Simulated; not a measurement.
Consider the formal exchange of groups at a B–B bond: `CB(F)BC=N` + `CCF` → `N=CBCCF` + `CBF`.

Gas-phase electronic energies from the program, PBE0-D4/def2-TZVP geometries. CCSD(T)/CBS is the MP2 limit (def2-TZVPP, def2-QZVPP) plus CCSD(T) − MP2 in def2-TZVPP, frozen cores. This one scheme is used for every species. DFT in def2-TZVPP. One conformer a species, not always the lowest.

```json
{"level": "ωB97X-V", "ΔE (kcal/mol)": "-7.2"}
{"level": "HF/def2-QZVPP", "ΔE (kcal/mol)": "-8.1"}
```

Question: What does CCSD(T)/CBS give? (Estimate.)

Answer: The calculation gave: -7.6 kcal/mol. The listed levels differ from it by 0.4, -0.5 kcal/mol.

Largest T1 diagnostic among the species: 0.015.

From PBE to PBE0 (25 % exact exchange), in def2-TZVPP and without D4, ΔE moves by −1.6 kcal/mol.

CCSD(T)/CBS has its own doubt, a few kJ/mol and more with outer-core shells, so smaller differences from it don't rank the levels.

Wall-clock times of runs on species here: CCSD(T)/def2-TZVPP single point (4 runs), 9.5 s to 5.3 min each. They ran on 2 to 4 threads of various AMD EPYC, Arm Neoverse and Intel Xeon processors (where recorded). Some shared hosts; development build.
